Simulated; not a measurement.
Two isomers of C2H5GeN: A = `C#[C][GeH2][NH2]`, B = `[GeH3][N]1C=C1`.

Gas-phase electronic energies from the program, PBE0-D4/def2-TZVP geometries. CBS: MP2 limit from def2 TZ/QZ plus the TZ coupled-cluster correction, frozen cores. Functionals use def2-TZVPP. For Ge outer-core shells are correlated without core-valence functions, which leaves a few kJ/mol of doubt a bond. Scalar relativity is left out up to krypton. One conformer a species, not always the lowest.

(1) Which isomer does CCSD(T)/CBS put lower? Give the gap. (Estimate.)

(2) Give E(B) − E(A) in kJ/mol with PBE0-D4, B2PLYP, MP2/def2-TZVPP, ωB97M-V, HF/def2-TZVPP, CCSD(T)/def2-SVP, CCSD(T)/def2-TZVPP. (An estimate is asked.)

(3) Does the order hold for the free energy at 298.15 K (harmonic terms from PBE0-D4)? (An estimate is asked.)

Largest T1 diagnostic: 0.013.

Answers

(1) The calculation gave: A, by 261.9 kJ/mol.

(2) Computed: PBE0-D4 238.0, B2PLYP 264.7, MP2/def2-TZVPP 272.7, ωB97M-V 254.5, HF/def2-TZVPP 295.9, CCSD(T)/def2-SVP 248.2, CCSD(T)/def2-TZVPP 265.8. None reverses the order clearly.

(3) The program gave: Yes: G(B) − G(A) = +250.0 kJ/mol, for one conformer each.

From r2SCAN to r2SCAN0 (25 % exact exchange), in def2-TZVPP and without D4, E(B) − E(A) moves by +6.8 kJ/mol. At CCSD(T), def2-SVP lies −13.6 kJ/mol from the extrapolated value and def2-TZVPP +3.9 kJ/mol.

Wall-clock times of runs on species here (9 atoms): PBE0-D4/def2-TZVPP single point (2 runs), 3 to 3.1 s each; B97M-V/def2-TZVPP single point (2 runs), 9.5 to 10 s each; PBE0-D4/def2-TZVP relaxation (2 runs), 22 to 27 s each; PBE0-D4/def2-TZVP vibrational analysis (2 runs), 2.3 to 2.4 min each. They ran on 2 threads of Arm Neoverse V2. The hosts were shared, and the program was a development build.
